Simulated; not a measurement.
## Nudged elastic band run: BF2H3O

input.yaml

```yaml
crystal:
  periodic: [false, false, false]
  atoms:
    - { symbol: B, position_ang: [0.020869, 0.131779, 0.140176] }
    - { symbol: H, position_ang: [0.455103, 0.779603, 1.042483] }
    - { symbol: F, position_ang: [0.819524, -0.145969, -0.916925] }
    - { symbol: F, position_ang: [-1.306155, 0.183914, -0.12538] }
    - { symbol: O, position_ang: [0.051608, -1.615688, 0.929422] }
    - { symbol: H, position_ang: [0.480272, -2.14529, 0.233255] }
    - { symbol: H, position_ang: [-0.886822, -1.875849, 0.916168] }
basis:
  gaussian: { orbitals: "6-31G*" }
hamiltonian:
  xc: b3lyp
  dispersion: d4
neb:
  order_check: false
  images: 5
  f_tol: 0.05
  max_iterations: 60
  spring: 20.0
  final_atoms:
    - { symbol: B, position_ang: [-0.03348213, -0.52413233, -0.84227672] }
    - { symbol: H, position_ang: [-0.00144246, -0.12683948, 2.97158817] }
    - { symbol: F, position_ang: [0.91674625, 0.2167482, -1.38802545] }
    - { symbol: F, position_ang: [-1.30617396, -0.21632228, -1.0924541] }
    - { symbol: O, position_ang: [0.30706085, -1.56855629, -0.05174164] }
    - { symbol: H, position_ang: [-0.46801048, -2.03599472, 0.29135396] }
    - { symbol: H, position_ang: [0.21970093, -0.4324031, 2.33075479] }
  initial_path:
    images:
      - { positions_ang: [[0.020869, 0.131779, 0.140176], [0.455103, 0.779603, 1.042483], [0.819524, -0.145969, -0.916925], [-1.306155, 0.183914, -0.12538], [0.051608, -1.615688, 0.929422], [0.480272, -2.14529, 0.233255], [-0.886822, -1.875849, 0.916168]] }
      - { positions_ang: [[-0.0163789, 0.08256354, 0.08234563], [0.31395111, 0.54175594, 1.19486047], [0.87656186, -0.07873063, -0.87349266], [-1.29657195, 0.07004071, -0.28156756], [0.09470349, -1.60789813, 0.80991637], [0.20240202, -2.18263992, 0.16553853], [-0.54026862, -1.51259152, 1.12159822]] }
      - { positions_ang: [[-0.0536268, 0.03334809, 0.02451526], [0.17279921, 0.30390887, 1.34723794], [0.93359973, -0.01149226, -0.83006033], [-1.2869889, -0.04383257, -0.43775512], [0.13779897, -1.60010825, 0.69041074], [-0.07546797, -2.21998984, 0.09782205], [-0.19371525, -1.14933403, 1.32702845]] }
      - { positions_ang: [[-0.0908747, -0.01586737, -0.03331511], [0.03164732, 0.06606181, 1.4996154], [0.99063759, 0.05574611, -0.78662799], [-1.27740585, -0.15770586, -0.59394267], [0.18089446, -1.59231838, 0.57090512], [-0.35333795, -2.25733977, 0.03010558], [0.15283813, -0.78607655, 1.53245867]] }
      - { positions_ang: [[-0.07174384, -0.18528902, -0.30296898], [0.02061739, 0.00176138, 1.99027299], [0.96600715, 0.10941347, -0.98709381], [-1.28699522, -0.17724467, -0.76011315], [0.22294992, -1.58439768, 0.3633562], [-0.39156213, -2.18355808, 0.11718837], [0.17512573, -0.6681854, 1.79855738]] }
      - { positions_ang: [[-0.05261299, -0.35471068, -0.57262285], [0.00958746, -0.06253905, 2.48093058], [0.9413767, 0.16308083, -1.18755963], [-1.29658459, -0.19678347, -0.92628363], [0.26500539, -1.57647699, 0.15580728], [-0.4297863, -2.1097764, 0.20427117], [0.19741333, -0.55029425, 2.06465608]] }
      - { positions_ang: [[-0.03348213, -0.52413233, -0.84227672], [-0.00144246, -0.12683948, 2.97158817], [0.91674625, 0.2167482, -1.38802545], [-1.30617396, -0.21632228, -1.0924541], [0.30706085, -1.56855629, -0.05174164], [-0.46801048, -2.03599472, 0.29135396], [0.21970093, -0.4324031, 2.33075479]] }
```

Command:

```bash
$ dft run input.yaml --threads 1 --pin off --max-ram 2048MiB --backend cpu --events-out ev --progress --plain --runs-dir out
```

Output, in part (warnings, iteration lines, the closing report on the highest movable image, with atoms numbered from 0):

```
NEB end point (image 0): max|allowed force component| = 2.632e-2 eV/Å (the criterion of neb.relax_end_points is 1.000e-2)
NEB end point (image 6): max|allowed force component| = 1.927e-2 eV/Å (the criterion of neb.relax_end_points is 1.000e-2)
NEB iter   1: max|band force component| = 3.045e1 eV/Å  barrier→ = 3.8852 eV  barrier← = 4.8315 eV  Δτ_max = 0.2000 Å  (165 SCF iters)
NEB iter   2: max|band force component| = 5.129e0 eV/Å  barrier→ = 1.6589 eV  barrier← = 2.6052 eV  Δτ_max = 0.1898 Å  (144 SCF iters)
NEB iter   3: max|band force component| = 3.881e0 eV/Å  barrier→ = 1.2614 eV  barrier← = 2.2077 eV  Δτ_max = 0.0999 Å  (139 SCF iters)
NEB iter   4: max|band force component| = 2.726e0 eV/Å  barrier→ = 1.1546 eV  barrier← = 2.1010 eV  Δτ_max = 0.1025 Å  (122 SCF iters)
NEB iter   5: max|band force component| = 5.604e-1 eV/Å  barrier→ = 1.1325 eV  barrier← = 2.0788 eV  Δτ_max = 0.0790 Å  (124 SCF iters)
NEB iter   6: max|band force component| = 7.540e-1 eV/Å  barrier→ = 1.0888 eV  barrier← = 2.0352 eV  Δτ_max = 0.0400 Å  (124 SCF iters)
NEB iter   7: max|band force component| = 1.783e0 eV/Å  barrier→ = 1.1153 eV  barrier← = 2.0616 eV  CI = image 3  Δτ_max = 0.0809 Å  (122 SCF iters)
NEB iter   8: max|band force component| = 1.905e0 eV/Å  barrier→ = 1.2720 eV  barrier← = 2.2184 eV  CI = image 3  Δτ_max = 0.0398 Å  (124 SCF iters)
NEB iter   9: max|band force component| = 1.327e0 eV/Å  barrier→ = 1.2820 eV  barrier← = 2.2284 eV  CI = image 3  Δτ_max = 0.0637 Å  (123 SCF iters)
NEB iter  10: max|band force component| = 2.295e-1 eV/Å  barrier→ = 1.2789 eV  barrier← = 2.2253 eV  CI = image 3  Δτ_max = 0.0317 Å  (124 SCF iters)
NEB iter  11: max|band force component| = 1.612e-1 eV/Å  barrier→ = 1.2774 eV  barrier← = 2.2237 eV  CI = image 3  Δτ_max = 0.0139 Å  (127 SCF iters)
NEB iter  12: max|band force component| = 1.081e-1 eV/Å  barrier→ = 1.2762 eV  barrier← = 2.2225 eV  CI = image 3  Δτ_max = 0.0225 Å  (114 SCF iters)
NEB iter  13: max|band force component| = 5.996e-2 eV/Å  barrier→ = 1.2758 eV  barrier← = 2.2221 eV  CI = image 3  Δτ_max = 0.0026 Å  (111 SCF iters)
NEB iter  14: max|band force component| = 3.301e-2 eV/Å  barrier→ = 1.2757 eV  barrier← = 2.2220 eV  CI = image 3  Δτ_max = 0.0000 Å  (211 SCF iters)
Total energy: -8207.69904475 eV, -301.6273765162 hartree
Atom 0 at    -0.005764    -0.247782     0.001353 Å, force    -0.033030    -0.005072    -0.032742 eV/Å
Atom 1 at    -0.021884     0.174807     1.312869 Å, force     0.000694     0.008107     0.024285 eV/Å
Atom 2 at     1.021535     0.329019    -0.630761 Å, force     0.006709    -0.004358    -0.001312 eV/Å
Atom 3 at    -1.248230    -0.122937    -0.512128 Å, force     0.018768     0.007875     0.001444 eV/Å
Atom 4 at     0.292228    -1.717446     0.422308 Å, force    -0.019162     0.024079     0.010096 eV/Å
Atom 5 at    -0.523088    -2.238909     0.305710 Å, force     0.013259    -0.017826    -0.000895 eV/Å
Atom 6 at     0.119603    -0.864251     1.319847 Å, force     0.012762    -0.012806    -0.000875 eV/Å
Dipole moment:    -0.246169    -0.379298     0.355408 e Å
```

The forces met the threshold. Neighbouring images differ by up to 2.0 eV, so the band resolves the path poorly. Another band between the same ends (5 images) ends at a top of the same energy, where a vibrational analysis finds 1 clearly imaginary mode. The orbitals stay closed-shell, which can raise the energy where a bond breaks towards radicals; this wasn't checked here.

Final band (atoms are numbered from 1 in the order of the input):

| image | path coordinate (Å) | energy (eV) | B1–H2 (Å) | O5–H7 (Å) | B1–O5 (Å) |
| --- | --- | --- | --- | --- | --- |
| 0 | 0.00 | 0.00 | 1.19 | 0.97 | 1.92 |
| 1 | 0.98 | 0.04 | 1.20 | 0.97 | 1.92 |
| 2 | 1.96 | 0.07 | 1.20 | 0.97 | 1.88 |
| 3 | 2.94 | 1.28 | 1.38 | 1.25 | 1.56 |
| 4 | 3.90 | -0.72 | 2.27 | 2.16 | 1.36 |
| 5 | 4.86 | -0.94 | 3.18 | 2.71 | 1.35 |
| 6 | 5.81 | -0.95 | 3.83 | 2.64 | 1.35 |

The run took 94 s on 1 thread of Intel(R) Xeon(R) Platinum 8488C (Sapphire Rapids) (shared host), peak memory 0.14 GiB.
